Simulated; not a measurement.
The cluster FeC₄⁺, 5 atoms. Hardware: 4 threads of Intel Xeon on a shared host.

Correlated methods freeze 9 core orbitals; core or outer-core shells of Fe are correlated, in sets that lack core-valence functions.

**Question.** How many basis functions does each of these runs have, and roughly what does it cost? PBE0-D4/def2-TZVP, charge 1 doublet, energy, from earlier orbitals; MP2/def2-TZVP, charge 1 doublet, energy, from earlier orbitals; PBE-QIDH/def2-TZVP, charge 1 doublet, energy, from earlier orbitals; r2SCAN-D4/def2-TZVP, charge 1 doublet, energy, from earlier orbitals; revPBE-D4/def2-TZVP, charge 1 doublet, energy, from earlier orbitals; PBE-D4/def2-TZVP, charge 1 doublet, energy and forces, from earlier orbitals; ωB97X-V/def2-TZVP, charge 1 doublet, energy, from earlier orbitals; PBE-D4/def2-SVP, charge 1 doublet, energy, from earlier orbitals; PBE-D4/def2-SVP, charge 1 doublet, energy with a search over starts; PBE0-D4/def2-SVP, charge 1 doublet, energy, from earlier orbitals; PBE-D4/def2-SVP, charge 1 doublet, relaxation, 9 steps.

**Answer.** Other jobs shared the machine, so times can vary by a factor of up to 3. A dash marks memory too small to be measured apart from the calling script's.

| run | functions | fitting or Cholesky vectors | wall time | peak host memory (GiB) |
| --- | --- | --- | --- | --- |
| PBE-D4/def2-SVP, charge 1 doublet, energy, from earlier orbitals | 87 | 1012 | 5.5 s | – |
| PBE0-D4/def2-SVP, charge 1 doublet, energy, from earlier orbitals | 87 | 917 | 11 s | – |
| revPBE-D4/def2-TZVP, charge 1 doublet, energy, from earlier orbitals | 169 | 1156 | 11 s | – |
| PBE0-D4/def2-TZVP, charge 1 doublet, energy, from earlier orbitals | 169 | 1251 | 21 s | 0.71 |
| PBE-D4/def2-TZVP, charge 1 doublet, energy and forces, from earlier orbitals | 169 | 1156 | 28 s | – |
| MP2/def2-TZVP, charge 1 doublet, energy, from earlier orbitals | 169 | 1229 | 30 s | – |
| PBE-D4/def2-SVP, charge 1 doublet, relaxation, 9 steps | 87 | 1012 | 40 s | – |
| ωB97X-V/def2-TZVP, charge 1 doublet, energy, from earlier orbitals | 169 | 1211 | 50 s | 0.88 |
| PBE-QIDH/def2-TZVP, charge 1 doublet, energy, from earlier orbitals | 169 | 1229 | 65 s | 0.62 |
| r2SCAN-D4/def2-TZVP, charge 1 doublet, energy, from earlier orbitals | 169 | 1156 | 81 s | – |
| PBE-D4/def2-SVP, charge 1 doublet, energy with a search over starts | 87 | 1012 | 3.4 min | – |
